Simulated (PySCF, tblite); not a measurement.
Isomers of C7H7F3N2. Calculated harmonic vibrations of the isolated species, GFN2-xTB (tblite), most abundant isotopes, no scaling. This tight-binding method is rough: wavenumbers can miss measured ones by several per cent, in bad cases by 10 to 20. One conformer each.

Electronic energies: PBE0/pcSseg-1 single points on the GFN2-xTB geometries (PySCF, gas phase).

```tsv
SMILES	electronic energy, lowest = 0 (kcal/mol)
FC(F)(F)c1ccnn1C1CC1	6.7
C=CC(C=C)=N/N=C/C(F)(F)F	52.4
C=CCn1nccc1C(F)(F)F	6.2
CCc1nnccc1C(F)(F)F	0.0
```

How do GFN2-xTB zero-point energies change the relative energies?

```
                  SMILES  ZPE (kcal/mol)  of it from modes above 1550 cm⁻¹  electronic (kcal/mol)  with ZPE, lowest = 0 (kcal/mol)  lowest mode (cm⁻¹)  rings
      CCc1nnccc1C(F)(F)F            83.4                              30.5                    0.0                              0.0                  51      1
     C=CCn1nccc1C(F)(F)F            83.2                              33.4                    6.2                              5.9                  35      1
    FC(F)(F)c1ccnn1C1CC1            84.1                              31.3                    6.7                              7.5                   9      2
C=CC(C=C)=N/N=C/C(F)(F)F            80.0                              40.6                   52.4                             49.0                  10      0
```

The zero-point energies span 4.1 kcal/mol, from `C=CC(C=C)=N/N=C/C(F)(F)F` to `FC(F)(F)c1ccnn1C1CC1`. The order is unchanged.

And how do the electronic energies of GFN2-xTB itself compare?

`CCc1nnccc1C(F)(F)F` 5.0; `C=CCn1nccc1C(F)(F)F` 6.8; `FC(F)(F)c1ccnn1C1CC1` 0.0; `C=CC(C=C)=N/N=C/C(F)(F)F` 53.6 kcal/mol, lowest = 0. Against the energies above, taken from the same isomer `CCc1nnccc1C(F)(F)F`, the largest difference is 11.7 kcal/mol.

Wall time of the runs with 19 atoms in the input, where recorded: PBE0/pcSseg-1 NMR shielding in PySCF (4 runs), 48 s to 2.7 min each. They ran on one thread of Arm Neoverse V2 (where recorded). Each time covers all that its run computed. Some hosts were shared with other jobs, which can slow a run.
